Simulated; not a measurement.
Computed order of ionisation of neptunium. At each step one electron was removed from each of the four highest sub-shells of the ion before, moves of one valence electron (up to charge 6) and mostly the configuration listed by NIST too were tried, and the lowest configuration was kept. All-electron calculation, scalar-relativistic Kohn-Sham, BLYP, spin-polarised, spherical densities, finite nucleus; Fermi nuclear charge, rms radius of each element as measured or else 0.836 A^(1/3) + 0.57 fm. Program: a radial shooting solver on a logarithmic mesh with Libxc functionals. Open shells are filled with parallel spins first.

[
 {"species": "Np", "lowest configuration found": "[Rn] 5f5 7s2", "NIST configuration": "[Rn] 5f4 6d1 7s2 lies 1.394 eV higher", "margin to the next tried (eV)": "1.394", "IE (eV)": "5.836", "NIST IE (eV)": "6.266", "kind": "exp."},
 {"species": "Np+", "lowest configuration found": "[Rn] 5f5 7s1", "NIST configuration": "[Rn] 5f4 6d1 7s1 lies 1.789 eV higher", "margin to the next tried (eV)": "1.094", "IE (eV)": "11.871", "NIST IE (eV)": "11.5", "kind": "semi-emp."},
 {"species": "Np2+", "lowest configuration found": "[Rn] 5f5", "NIST configuration": "same", "margin to the next tried (eV)": "1.831", "IE (eV)": "21.280", "NIST IE (eV)": "19.7", "kind": "semi-emp."},
 {"species": "Np3+", "lowest configuration found": "[Rn] 5f4", "NIST configuration": "same", "margin to the next tried (eV)": "5.956", "IE (eV)": "34.833", "NIST IE (eV)": "33.8", "kind": "semi-emp."},
 {"species": "Np4+", "lowest configuration found": "[Rn] 5f3", "NIST configuration": "same", "margin to the next tried (eV)": "9.750", "IE (eV)": "49.760", "NIST IE (eV)": "48", "kind": "theory"},
 {"species": "Np5+", "lowest configuration found": "[Rn] 5f2", "NIST configuration": "same", "margin to the next tried (eV)": "13.835", "IE (eV)": "65.830", "NIST IE (eV)": "65", "kind": "theory"},
 {"species": "Np6+", "lowest configuration found": "[Rn] 5f1", "NIST configuration": "same", "margin to the next tried (eV)": "13.077", "IE (eV)": "82.893", "NIST IE (eV)": "92", "kind": "theory"},
 {"species": "Np7+", "lowest configuration found": "[Rn]", "NIST configuration": "[Hg] 5f1 6p5 lies 11.063 eV higher", "margin to the next tried (eV)": "11.063", "IE (eV)": "109.68", "NIST IE (eV)": "107", "kind": "theory"},
 {"species": "Np8+", "lowest configuration found": "[Hg] 6p5", "NIST configuration": "differs (not computed)", "margin to the next tried (eV)": "32.126", "IE (eV)": "123.53", "NIST IE (eV)": "121", "kind": "theory"},
 {"species": "Np9+", "lowest configuration found": "[Hg] 6p4", "NIST configuration": "differs (not computed)", "margin to the next tried (eV)": "33.065", "IE (eV)": "137.61", "NIST IE (eV)": "136", "kind": "theory"},
 {"species": "Np10+", "lowest configuration found": "[Hg] 6p3", "NIST configuration": "differs (not computed)", "margin to the next tried (eV)": "34.000", "IE (eV)": "155.40", "NIST IE (eV)": "151", "kind": "theory"},
 {"species": "Np11+", "lowest configuration found": "[Hg] 6p2", "NIST configuration": "same", "margin to the next tried (eV)": "31.516", "IE (eV)": "170.36", "NIST IE (eV)": "179", "kind": "theory"},
 {"species": "Np12+", "lowest configuration found": "[Hg] 6p1", "NIST configuration": "same", "margin to the next tried (eV)": "33.254", "IE (eV)": "185.42", "NIST IE (eV)": "196", "kind": "theory"},
 {"species": "Np13+", "lowest configuration found": "[Hg]", "NIST configuration": "same", "margin to the next tried (eV)": "35.222", "IE (eV)": "238.01", "NIST IE (eV)": "233", "kind": "theory"}
]

Reference values: NIST Atomic Spectra Database (exp. = measured, semi-emp. = semi-empirical, theory = theoretical value adopted there). Open shells are spherical and high-spin; term and fine-structure splittings are not resolved. Spin-orbit splitting is averaged out at the scalar-relativistic level. Tried without a valid solution: [Rn] 5f6 7s1.

Beside tabulated values, note that scalar-relativistic runs lack spin-orbit coupling.

Time and hardware: 15 timed runs behind this took 0.32 to 0.6 s of wall time each (median 0.35 s), on one thread (processor not recorded).
